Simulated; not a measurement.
Harmonic frequencies (cm⁻¹) at PBE0-D4/def2-TZVP from the program: 238, 249, 342, 358, 420, 483, 510, 535, 800, 803, 833, 908, 1000, 1034, 1095, 1236, 1360, 1367, 1415, 1478, 1484, 1636, 1651, 3062, 3141, 3156, 3550, 3551, 3641, 3646.

Each molecule was computed in one conformer, which needn't be the lowest.

Which molecule is it?
A. `O=C(S)CO`
B. `CC(N)(N)F`
C. `C[SiH]([SiH3])[SbH2]`
D. `S=C[CH2][GeH3]`

B.

Wall-clock times of runs on species here: PBE0-D4/def2-TZVP vibrational analysis (4 runs), 2 to 5.2 min each. They ran on 2 to 4 threads of Arm Neoverse V1 or Arm Neoverse V2 (where recorded). Some shared hosts; development build.
